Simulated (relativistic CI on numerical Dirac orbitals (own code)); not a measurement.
**Pu²⁷⁺: q coefficients**

Computed by Dirac-Coulomb-Breit CI, orbitals from a KLI potential per configuration, derivatives by finite differences, unscaled Slater integrals, QED left out (own radial code, finite nucleus).

Configuration list (outside the closed core [Kr] 4d10 4f14): 5s²5p⁵, 5s5p⁶, 5s²5p⁴5d, 5s5p⁵5d, 5s²5p⁴5f, 5s5p⁵5f. Double excitations out of closed p, d and f shells are left out; levels of such configurations are missing from the list, as are those of other unlisted configurations, and high levels can miss mixing partners.

With x = (α/α₀)² − 1 an excitation energy changes as ω = ω₀ + qx; K = 2q/ω₀ is the relative enhancement. Terms are leading LS components, so labels can repeat.

Lowest level 5s²5p⁵ ²P°3/2.

| Level | ω₀ (cm⁻¹) | q (cm⁻¹) |
| --- | --- | --- |
| 5s²5p⁵ ²P°1/2 | 618518 | 885300 |
| 5s²5p⁴5d ⁴D3/2 | 849848 | 39960 |
| 5s²5p⁴5d ⁴D5/2 | 862233 | 47840 |
| 5s²5p⁴5d ⁴P1/2 | 865019 | 54510 |
| 5s²5p⁴5d ²F7/2 | 875280 | 41850 |
| 5s²5p⁴5d ²D3/2 | 920155 | 46490 |
| 5s²5p⁴5d ²F7/2 | 962073 | 150400 |
| 5s²5p⁴5d ⁴F9/2 | 966402 | 149800 |
| 5s²5p⁴5d ²P1/2 | 980891 | 214300 |
| 5s²5p⁴5d ²D5/2 | 1037869 | 152200 |
| 5s²5p⁴5d ²P3/2 | 1069594 | 165800 |
| 5s²5p⁴5d ²D5/2 | 1089205 | 173600 |
| 5s5p⁶ ²S1/2 | 1247326 | 950600 |
| 5s²5p⁴5d ⁴D1/2 | 1442740 | 929700 |
| 5s²5p⁴5d ⁴D3/2 | 1468520 | 931600 |
| 5s²5p⁴5d ⁴F5/2 | 1490053 | 925100 |
| 5s²5p⁴5d ²G7/2 | 1496123 | 926600 |
| 5s²5p⁴5d ⁴D7/2 | 1567637 | 1.039e+06 |
| 5s²5p⁴5d ²P3/2 | 1583342 | 943600 |
| 5s²5p⁴5d ²D5/2 | 1587200 | 892800 |
| 5s²5p⁴5d ²S1/2 | 1590634 | 906200 |
| 5s²5p⁴5d ²P3/2 | 1594686 | 998300 |
| 5s²5p⁴5d ²G9/2 | 1599869 | 1.036e+06 |

At this charge energies of transitions that change n are usually good to better than 1 %, and those within a shell (Δn = 0) to a few per cent.

(1) Which transition from the lowest level has the largest |K|?

## Answers

(1) 5s²5p⁵ ²P°1/2 at 618518 cm⁻¹, K = 2.86.
